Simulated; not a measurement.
C3H4CuFN2⁺, that is Cu(IH)F with one electron fewer, relaxed as a doublet with UKS PBE0-D4/def2-SVP, starting from the PBE0-D4/def2-SVP geometry of the neutral singlet. Force threshold 0.02 eV/Å.

Start:

```csv
atom,x (Å),y (Å),z (Å)
Cu1,0.699,-2.219,1.050
C2,0.189,-0.598,0.283
N3,0.791,0.095,-0.712
C4,0.130,1.263,-1.026
C5,-0.943,1.318,-0.195
N6,-0.877,0.182,0.581
H7,1.636,-0.233,-1.161
H8,0.466,1.948,-1.799
H9,-1.729,2.061,-0.098
H10,-1.541,-0.068,1.303
F11,1.180,-3.748,1.774
```

```json
{"step": "1", "energy (eV)": "-53477.5603", "largest force component (eV/Å)": "2.454", "SCF passes": "42"}
{"step": "2", "energy (eV)": "-53477.6374", "largest force component (eV/Å)": "1.390", "SCF passes": "36"}
{"step": "3", "energy (eV)": "-53477.6687", "largest force component (eV/Å)": "0.066", "SCF passes": "37"}
{"step": "4", "energy (eV)": "-53477.6690", "largest force component (eV/Å)": "0.031", "SCF passes": "29"}
{"step": "5", "energy (eV)": "-53477.6691", "largest force component (eV/Å)": "0.018", "SCF passes": "28"}
```

Force components are those of the run's own axes.

End:

```xyz
11

Cu    0.7165   -2.2747    1.0764
C     0.1813   -0.5756    0.2724
N     0.7933    0.0990   -0.7173
C     0.1320    1.2605   -1.0267
C    -0.9437    1.3163   -0.1927
N    -0.8831    0.1860    0.5824
H     1.6419   -0.2118   -1.1806
H     0.4698    1.9449   -1.8009
H    -1.7310    2.0595   -0.0939
H    -1.5608   -0.0456    1.3024
F     1.1839   -3.7584    1.7786
```

By distances, no bond broke or formed. The bond that changes most is Cu1–C2, from 1.86 to 1.95 Å (atoms count from 1).

No frequencies were taken in this run, so the end may be a saddle point.

Run time 28 s (2 threads of AMD EPYC 7R13 on a shared host).
